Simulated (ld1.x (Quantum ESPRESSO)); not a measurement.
# nitrogen PAW: all-electron and pseudo phase curves

```
Element                 : N (Z = 7)
Generator               : ld1.x (Quantum ESPRESSO) 7.5
Type                    : PAW
Functional              : LDA (PZ)
Relativity              : scalar-relativistic
Frozen core             : [He]
Valence charge          : 5
Reference configuration : 2s2 2p3
Partial waves           : 2s (bound): rcut 0.90, rcutus 1.10 bohr; 2s channel at -1.05 Ry: rcut 0.90, rcutus 1.10 bohr; 2p (bound): rcut 1.10, rcutus 1.40 bohr; 2p channel at 4 Ry: rcut 1.10, rcutus 1.40 bohr
Local potential         : all-electron potential smoothed inside 0.85 bohr (lloc = -1)
Core correction         : a·sin(br)/r model core, default radius (ld1.x builds one for every PAW set, though the input has nlcc=.false.)
Augmentation charge     : PSQ, inside the norm-conserving radii
```

The phase is arctan(r·u′/u) with u = r·R(r), unwrapped; energies in Ry, scanned from -3 to 5 Ry. A pole is an energy at which the radial function vanishes at the test radius. The pseudo phase is shifted by a multiple of π to meet the all-electron one at the reference energy, and phase errors are pseudo minus all-electron; the curves can meet again beyond the range given. Levels narrower than the energy grid can be missing from the lists of poles.

```tsv
channel	radius (bohr)	reference energy (Ry)	poles, all-electron	poles, pseudo	unbroken range about the reference energy with phases within 0.05 rad	phase error 1 Ry above the reference energy (rad)
s	1.55	-1.35	0.96	0.95	the whole range	-0.000
p	1.55	-0.53	1.35	1.34	the whole range	-0.001
```

Phases in the s channel:

```
E (Ry)  all-electron  pseudo
 -3.00         0.850   0.849
 -2.52         0.594   0.593
 -2.04         0.104   0.104
 -1.56        -0.566  -0.566
 -1.08        -1.029  -1.029
 -0.60        -1.271  -1.271
 -0.12        -1.408  -1.408
  0.36        -1.495  -1.496
  0.84        -1.558  -1.558
  1.32        -1.606  -1.607
  1.80        -1.647  -1.647
  2.28        -1.682  -1.683
  2.76        -1.716  -1.717
  3.24        -1.749  -1.750
  3.72        -1.783  -1.785
  4.20        -1.820  -1.823
  4.68        -1.862  -1.866
```

Cost: the calculation behind this took 0.82 s of wall time on one thread (processor not recorded).
